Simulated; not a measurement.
Reactions of GaH6OSbSi (`[SiH3][GaH][O][SbH2]`).

Computed with an electronic-structure code on PBE0-D4/def2-TZVP structures; ΔE is electronic, products minus reactants. CCSD(T)/CBS adds triple-zeta CCSD(T) − MP2 to the extrapolated MP2 energy (def2 sets, frozen cores). This one scheme is used for every species, atoms too. For atomizations the MP2-based limit and the directly extrapolated one differ by several kJ/mol either way, and by 10 to 25 for some Ge, Se and Sn compounds, so smaller differences from it don't rank the levels. Functionals use def2-TZVPP. B3LYP here is the variant with VWN-RPA as its local correlation; programs differ in this. Open shells (•) are unrestricted, without spin–orbit coupling. Spin–orbit coupling would lower the free atoms: a little for O, Si; clearly for Ga. def2 core potentials past Kr. Bonds to Ga, Ge, Sb, Sn are less sure, by a few kJ/mol each and by 10 to 20 or more in all where they break to atoms, as the def2 sets lack core-valence functions. Scalar relativity is left out up to krypton. One conformer a species, not always the lowest.

```tsv
reaction	B3LYP-D4 (kJ/mol)	PBE-D4 (kJ/mol)	CCSD(T)/CBS(def2) (kJ/mol)
`[SiH3][GaH][O][SbH2]` + NH₃ → `[NH2][GaH][SiH3]` + `[OH][SbH2]`	32	27	28
`[SiH3][GaH][O][SbH2]` → Ga• + 6 H• + O• + Sb• + Si•	2646	2643	2670
`[SiH3][GaH][O][SbH2]` + H–F → `[F][GaH][SiH3]` + `[OH][SbH2]`	-20	-21	-10
`[SiH3][GaH][O][SbH2]` + `NC(O)(O)F` → `NC(O)(F)O[SiH3]` + `[GaH2][O][SbH2]`	-57	-35	-57
`[SiH3][GaH][O][SbH2]` + H₂ → `[SiH3][GaH2]` + `[OH][SbH2]`	70	66	72
`[SiH3][GaH][O][SbH2]` + `[OH][GeH]([F])[SH]` → `[OH][GeH]([F])[S][SiH3]` + `[GaH2][O][SbH2]`	-35	-28	-38
`[SiH3][GaH][O][SbH2]` + H₂ → `[GaH2][O][SbH2]` + SiH₄	3	15	5
`[SiH3][GaH][O][SbH2]` + `[SiH3]S` → `[SiH3][S][GaH][SiH3]` + `[OH][SbH2]`	-27	-34	-30
`[SiH3][GaH][O][SbH2]` + `[CH3][AlH][SnH3]` → `[CH3][AlH][SnH2][SiH3]` + `[GaH2][O][SbH2]`	-8	-6	-11
`[SiH3][GaH][O][SbH2]` + `O[SiH3]` → `[SiH3][O][GaH][SiH3]` + `[OH][SbH2]`	-5	-4	-3
```

Largest T1 diagnostic: 0.016, for `[SiH3][GaH][O][SbH2]`.

Wall times of runs on species here (2 to 13 atoms): PBE-D4/def2-TZVPP single point (20 runs), 0.1 to 5.5 s each; PBE0-D4/def2-TZVPP single point (20 runs), 0.05 to 7.5 s each; B3LYP-D4/def2-TZVPP single point (20 runs), 0.1 to 11 s each; PBE0-D4/def2-TZVP relaxation (20 runs), 0.15 s to 3.7 min each; PBE0-D4/def2-TZVP vibrational analysis (17 runs), 0.15 s to 3.6 min each; CCSD(T)/def2-TZVPP single point (20 runs), 0.1 s to 8.2 min each. They ran on 2 to 4 threads of various AMD EPYC, Arm Neoverse and Intel Xeon processors (where recorded). Some hosts were shared, so the times are rough. The program was a development build.
